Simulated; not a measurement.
## Relative stability

The two ends of one reaction step of C3H9Al, singlet (PBE0-D4/def2-TZVP).

A:

```xyz
13
angstrom
Al 1.0903 -0.8273 1.4870
H -1.4731 0.6543 0.4816
H 2.5926 -1.1898 1.8664
H -0.0906 -1.7253 2.0659
C 0.6848 0.7396 0.3813
C -0.6913 0.7334 -0.2823
C -0.8475 -0.4092 -1.2714
H 1.4708 0.8585 -0.3760
H 0.7930 1.6198 1.0328
H -0.8727 1.6825 -0.8004
H -0.7479 -1.3808 -0.7725
H -1.8248 -0.3970 -1.7594
H -0.0835 -0.3587 -2.0529
```

B:

```
13
angstrom
Al -0.0127 -0.8578 1.5567
H -1.6040 -0.8595 1.4146
H 0.7981 -1.9918 0.7827
H 0.6161 -0.1797 2.8554
C 0.8451 1.0175 0.2275
C -0.2940 0.7458 -0.4297
C -0.4188 -0.1935 -1.5754
H 1.7817 0.5455 -0.0544
H 0.8832 1.7755 1.0001
H -1.1971 1.2779 -0.1406
H 0.5129 -0.7254 -1.7679
H -1.2123 -0.9232 -1.3966
H -0.6983 0.3685 -2.4724
```

Computed with an electronic-structure code (basis: def2-TZVPP); correlated methods freeze the cores. B3LYP uses VWN-RPA correlation.

Which structure is lower at CCSD(T), and by how much? (Judge from chemistry; the value comes from the calculation.)

Computed: A, by 68.3 kJ/mol (electronic energy, against the other). By their contacts, A is C₃H₉Al ([CH3][CH2][CH2][AlH2]) and B is a complex of C₃H₆ (C=CC) + AlH₃.

All methods give the same order:

```json
{"method": "SPW92", "E(B) − E(A) (kJ/mol)": "73.8"}
{"method": "PBE-D4", "E(B) − E(A) (kJ/mol)": "65.2"}
{"method": "BLYP-D4", "E(B) − E(A) (kJ/mol)": "54.5"}
{"method": "r2SCAN-D4", "E(B) − E(A) (kJ/mol)": "65.0"}
{"method": "B97M-V", "E(B) − E(A) (kJ/mol)": "59.6"}
{"method": "PBE0-D4", "E(B) − E(A) (kJ/mol)": "73.5"}
{"method": "B3LYP-D4", "E(B) − E(A) (kJ/mol)": "62.6"}
{"method": "r2SCAN0-D4", "E(B) − E(A) (kJ/mol)": "72.1"}
{"method": "BHLYP-D4", "E(B) − E(A) (kJ/mol)": "69.2"}
{"method": "CAM-B3LYP-D4", "E(B) − E(A) (kJ/mol)": "70.2"}
{"method": "wB97X-V", "E(B) − E(A) (kJ/mol)": "74.2"}
{"method": "wB97M-V", "E(B) − E(A) (kJ/mol)": "68.3"}
{"method": "B2PLYP", "E(B) − E(A) (kJ/mol)": "69.0"}
{"method": "PBE-QIDH", "E(B) − E(A) (kJ/mol)": "79.8"}
{"method": "RPA on PBE", "E(B) − E(A) (kJ/mol)": "69.0"}
{"method": "HF", "E(B) − E(A) (kJ/mol)": "63.5"}
{"method": "MP2", "E(B) − E(A) (kJ/mol)": "76.3"}
{"method": "CCSD", "E(B) − E(A) (kJ/mol)": "71.5"}
{"method": "CCSD(T)", "E(B) − E(A) (kJ/mol)": "68.3"}
```

T1 diagnostic: at most 0.011.

Labels in which every atom is bracketed show which atoms are joined, not bond orders.

For scale, one of the runs: CCSD(T)/def2-TZVPP, 261 basis functions, launched by `dft run in.yaml --threads 4 --pin off --events-out ev --progress --plain --max-ram 9574MiB`. Hardware: 4 CPU threads of an Arm Neoverse V1, shared host. Wall time 2.1 min; peak host memory 6.1 GiB.
